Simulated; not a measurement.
Q: Species: Bk I. Configuration: [Rn] 5f9 7s2 (the NIST ground configuration). Calculated with a radial shooting solver on a logarithmic mesh with Libxc functionals: Dirac Kohn-Sham, LDA (Slater exchange, VWN5 correlation), spin-unpolarised, spherical densities, finite nucleus; open shells fill j = l - 1/2 first; Fermi nuclear charge, rms radius 5.82 fm (estimated from 0.836 A^(1/3) + 0.57 fm). Some entries of the table are withheld. Estimate them.

| orbital | occ. | eigenvalue (eV) | <1/r> (bohr^-1) |
|---|---|---|---|
| 1s1/2 | 2 | -131603.6 | 134.9 |
| 2s1/2 | 2 | -25087.37 | 34.55 |
| 2p1/2 | 2 | -24275.48 | 34.59 |
| 2p3/2 | 4 | -19284.58 | 24.23 |
| 3s1/2 | 2 | -6437.820 | 12.49 |
| 3p1/2 | 2 | -6058.735 | 12.42 |
| 3p3/2 | 4 | -4893.014 | 9.673 |
| 3d3/2 | 4 | -4288.633 | 9.580 |
| 3d5/2 | 6 | -4059.354 | 9.057 |
| 4s1/2 | 2 | -1687.867 | 5.365 |
| 4p1/2 | 2 | (1) | 5.263 |
| 4p3/2 | 4 | (2) | 4.315 |
| 4d3/2 | 4 | -920.9012 | (3) |
| 4d5/2 | 6 | -864.5618 | (4) |
| 4f5/2 | 6 | (5) | 3.712 |
| 4f7/2 | 8 | (6) | 3.643 |
| 5s1/2 | 2 | -382.4838 | 2.424 |
| 5p1/2 | 2 | -311.2741 | (7) |
| 5p3/2 | 4 | -232.2476 | (8) |
| 5d3/2 | 4 | -127.5307 | 1.733 |
| 5d5/2 | 6 | -115.7830 | 1.659 |
| 6s1/2 | 2 | -54.0688 | 1.008 |
| 6p1/2 | 2 | (9) | 0.8897 |
| 6p3/2 | 4 | (10) | 0.7288 |
| 5f5/2 | 6 | -4.2416 | 1.107 |
| 7s1/2 | 2 | -4.1310 | (11) |
| 5f7/2 | 3 | -2.7970 | 1.065 |
| 7p1/2 | 0 | -1.4244 | 0.2312 |
| 6d3/2 | 0 | -1.3650 | 0.3837 |
| 6d5/2 | 0 | -0.9476 | 0.3441 |
| 7p3/2 | 0 | -0.8301 | 0.1905 |

A: 
(1) 4p1/2 eigenvalue (eV): -1512.669
(2) 4p3/2 eigenvalue (eV): -1200.427
(3) 4d3/2 <1/r> (bohr^-1): 4.143
(4) 4d5/2 <1/r> (bohr^-1): 3.958
(5) 4f5/2 eigenvalue (eV): -495.9890
(6) 4f7/2 eigenvalue (eV): -480.6573
(7) 5p1/2 <1/r> (bohr^-1): 2.315
(8) 5p3/2 <1/r> (bohr^-1): 1.954
(9) 6p1/2 eigenvalue (eV): -33.2184
(10) 6p3/2 eigenvalue (eV): -21.0872
(11) 7s1/2 <1/r> (bohr^-1): 0.3176

Run time: the calculation behind this took 0.3 s (wall time) on one thread (processor not recorded).
